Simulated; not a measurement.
Task: Predict a relaxed structure of cis-V(NHMe2)2Cl4 (C4H14Cl4N2V), charge 0, doublet, at r2SCAN-D4/def2-SVP.

Result: 
```tsv
atom	x (Å)	y (Å)	z (Å)
C1	-1.944	0.529	-1.765
C2	-0.374	-1.179	-2.398
C3	1.839	0.103	2.386
C4	1.148	1.806	0.816
Cl5	-0.754	-1.681	2.913
Cl6	-2.360	-2.255	0.122
Cl7	0.977	-2.361	0.189
Cl8	-1.773	0.950	1.341
N9	-0.705	-0.170	-1.370
N10	1.182	0.366	1.093
V11	-0.715	-0.946	0.816
H12	0.050	0.521	-1.374
H13	-2.111	1.399	-1.119
H14	-2.789	-0.163	-1.639
H15	-1.890	0.849	-2.820
H16	-0.405	-0.728	-3.405
H17	0.616	-1.606	-2.207
H18	-1.116	-1.988	-2.342
H19	1.746	-0.103	0.378
H20	1.969	-0.978	2.513
H21	1.195	0.472	3.197
H22	2.820	0.609	2.434
H23	2.169	2.226	0.788
H24	0.653	2.013	-0.145
H25	0.570	2.316	1.597
```
The metal has 6 neighbours: Cl 2.22 Å, Cl 2.21 Å, Cl 2.29 Å, Cl 2.23 Å, N 2.32 Å, N 2.32 Å. This is one stationary point.

Another isomer (doublet) lies 0.37 eV lower at PBE0-D4/def2-TZVP; other spin states weren't run for this one.

Timing: the r2SCAN-D4/def2-SVP relaxation behind this (25 atoms in its input) took 38 s (wall time) on one NVIDIA H100 GPU, with 2 threads of AMD EPYC 7R13. The host and GPU were shared, and the program was a development build.
